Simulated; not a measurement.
Tb(fmdH)3 (C3H9N6Tb), relaxed as a septet with UKS r2SCAN-D4/def2-SVP, starting from the GFN2-xTB geometry. Force threshold 0.03 eV/Å.

In the def2 sets Tb takes a core potential; there is no spin–orbit coupling. With an open 4f shell the SCF may have ended on a state above the lowest. The relaxation made no stability test and no search for a lower SCF solution. No other spin state of charge 0 was run.

Start:

Cartesian coordinates in Å:
```
Tb 0.0169 -0.0012 -0.0037
N 1.7116 1.7062 -0.0777
C 1.8533 1.6830 1.2291
N 1.1316 0.8535 1.9493
H 2.3269 2.3813 -0.5257
H 2.5748 2.3559 1.7200
H 1.3311 0.9253 2.9443
N 0.5561 -1.2784 -1.9710
C 0.8193 -2.3499 -1.2562
N 0.7182 -2.3022 0.0536
H 0.6654 -1.4397 -2.9696
H 1.1260 -3.2856 -1.7519
H 0.9490 -3.1887 0.4967
N -1.8651 1.2474 -0.8282
C -2.6786 0.6683 0.0273
N -2.2135 -0.2300 0.8670
H -2.3395 1.9259 -1.4197
H -3.7478 0.9353 0.0397
H -2.9358 -0.6066 1.4769
```

```
step  energy (eV)  largest force component (eV/Å)  SCF passes
   1  -34592.2648                           0.609         175
   2  -34592.3236                           0.281         107
   3  -34592.3589                           0.104          89
   4  -34592.3617                           0.307          89
   5  -34592.3737                           0.196          92
   6  -34592.3802                           0.075         122
   7  -34592.3818                           0.046          75
   8  -34592.3822                           0.021          71
```

Force components are those of the run's own axes.

End:

```csv
atom,x (Å),y (Å),z (Å)
Tb1,-0.001,-0.004,0.007
N2,1.822,1.507,-0.108
C3,1.851,1.651,1.210
N4,0.979,0.965,1.936
H5,2.508,2.065,-0.605
H6,2.585,2.332,1.693
H7,1.056,1.121,2.935
N8,0.349,-1.303,-1.944
C9,0.826,-2.321,-1.241
N10,0.887,-2.201,0.079
H11,0.336,-1.458,-2.946
H12,1.165,-3.253,-1.744
H13,1.258,-3.016,0.554
N14,-1.801,1.381,-0.669
C15,-2.676,0.671,0.030
N16,-2.230,-0.364,0.729
H17,-2.208,2.152,-1.187
H18,-3.756,0.935,0.029
H19,-2.950,-0.862,1.241
```

By distances, no bond broke or formed. The bond that changes most is Tb1–N8, from 2.41 to 2.37 Å (atoms count from 1).

No frequencies were taken in this run, so the end may be a saddle point.

It took 11 min on 4 threads of Arm Neoverse V2 on a shared host, peak host memory 1.5 GiB.
